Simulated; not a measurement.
Species: CClNSi, SMILES `N#C[Si]Cl` (charge 0, multiplicity 3).

Q: Give a relaxed geometry from PBE0-D3(BJ)/def2-TZVP.

A: One answer among several that fit: the end point of this relaxation (other conformers can exist; outside a Z-matrix the atoms follow the SMILES, hydrogens last).
Cartesian coordinates (Å) in one orientation:
```xyz
4

N     -2.047    -0.285    -0.006
C     -0.945     0.077     0.008
Si     0.720     0.756     0.036
Cl     2.273    -0.548    -0.038
```
